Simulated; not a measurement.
Reactions of `[BH2][InH][F]`.

Isolated molecules relaxed with PBE0-D4/def2-TZVP; ΔE leaves out vibrations. CCSD(T)/CBS adds triple-zeta CCSD(T) − MP2 to the extrapolated MP2 energy (def2 sets, frozen cores). This one scheme is used for every species. Elements past krypton have def2 core potentials. For In, Se, Sn outer-core shells are correlated without core-valence functions, which leaves a few kJ/mol of doubt a bond. Scalar relativity is left out up to krypton. Each species was taken in one conformer, which may not be the lowest.

(1) Order these by ΔE at CCSD(T)/CBS, lowest first. (An estimate is asked.)
A. `[BH2][InH][F]` + H₂O → `[OH][InH][F]` + BH₃
B. `[BH2][InH][F]` + `C[SiH2]CF` → `[BH2][InH][CH2]F` + `C[SiH2]F`
C. `[BH2][InH][F]` + `[CH3][Zn][CH2]Cl` → `[F][InH][Cl]` + `B[CH2][Zn][CH3]`
D. `[BH2][InH][F]` + `[SeH][SiH]1BS1` → `B[SiH]1BS1` + `[F][InH][SeH]`
E. `[BH2][InH][F]` + `CC(F)Cl` → `BC(C)F` + `[F][InH][Cl]`
F. `[BH2][InH][F]` + `C=C[SiH](C)S` → `B[SiH](C)S` + `C=[CH][InH][F]`
G. `[BH2][InH][F]` + `CCS[SiH3]` → `C[CH2][InH][F]` + `BS[SiH3]`
H. `[BH2][InH][F]` + `[CH3][SnH2][CH2][SiH3]` → `[F][InH][SiH3]` + `B[CH2][SnH2][CH3]`

Largest T1 diagnostic: 0.020, for `B[SiH]1BS1`.

## Answers

(1) C (-59.2 kcal/mol), E (-38.9 kcal/mol), G (-31.1 kcal/mol), H (-17.7 kcal/mol), D (-12.4 kcal/mol), B (-9.2 kcal/mol), A (-6.7 kcal/mol), F (+7.5 kcal/mol).

Wall times of runs on species here (3 to 14 atoms): PBE0-D4/def2-TZVP relaxation (24 runs), 0.8 s to 2.1 min each on 2 to 4 threads, plus one NVIDIA H100 GPU for 2 of the runs; PBE0-D4/def2-TZVP vibrational analysis (18 runs), 0.8 s to 6.6 min each on 2 to 4 threads. They ran on various AMD EPYC, Arm Neoverse and Intel Xeon processors (where recorded). Some hosts and some GPUs were shared, and the program was a development build.
